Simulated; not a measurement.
C$_{8}$H$_{9}$, charge +1, singlet, geometry from GFN2-xTB (a state made from the parent by changing its charge); BLYP/STO-3G.

The program was given this input:
Input:
```yaml
crystal:
  periodic: [false, false, false]
  atoms:
    - {symbol: C, position_ang: [-2.84464279, 0.04649701, 0.04060644]}
    - {symbol: C, position_ang: [-1.48483725, 0.02225562, 0.02242319]}
    - {symbol: C, position_ang: [-0.76721335, -1.12416684, -0.46941049]}
    - {symbol: C, position_ang: [0.59476820, -1.13705917, -0.48473511]}
    - {symbol: C, position_ang: [1.33864793, -0.02942992, -0.01831570]}
    - {symbol: C, position_ang: [2.80491693, -0.04042694, -0.03932069]}
    - {symbol: C, position_ang: [0.64740215, 1.10710817, 0.46627047]}
    - {symbol: C, position_ang: [-0.71265377, 1.14338300, 0.49109166]}
    - {symbol: H, position_ang: [-3.42911114, -0.79014362, -0.31122033]}
    - {symbol: H, position_ang: [-3.38924429, 0.90372228, 0.40659655]}
    - {symbol: H, position_ang: [-1.33265729, -1.97290228, -0.82446482]}
    - {symbol: H, position_ang: [1.12585374, -2.00167110, -0.85463579]}
    - {symbol: H, position_ang: [3.21163936, -1.01549099, -0.29212431]}
    - {symbol: H, position_ang: [3.20888197, 0.29839456, 0.91641367]}
    - {symbol: H, position_ang: [3.16210023, 0.68717761, -0.77495889]}
    - {symbol: H, position_ang: [1.22144110, 1.95096191, 0.82007961]}
    - {symbol: H, position_ang: [-1.23723184, 2.01098602, 0.86265594]}
basis:
  gaussian:
    orbitals: STO-3G
hamiltonian:
  xc: blyp
total_charge: 1
```

The log (banner, timings and long lists left out):

```
Functional definition: BLYP
689 factors; integrals over basis functions are off by at most 4.1e-5 eV
mean field evaluation 1: about -8327.5995 eV, gradient 1.6e1 eV
mean field evaluation 2: about -8319.0163 eV, gradient 4.9e1 eV
mean field evaluation 4: about -8328.5311 eV, gradient 3.0e0 eV
mean field evaluation 8: about -8328.2906 eV, gradient 9.1e-2 eV
mean field evaluation 16: about -8328.2906 eV, gradient 8.1e-5 eV
mean field -8328.29061649 eV, -306.0590350380 hartree, gradient 8.1e-5 eV, S^2 0.000000; 0 other end points of the search recorded, 0 dependent functions left out
reference -8328.29095896 eV, -306.0590476233 hartree; 28, 28 occupied and 21, 21 virtual orbitals, 689 factors
Total energy: -8328.29095896 eV, -306.0590476233 hartree
```
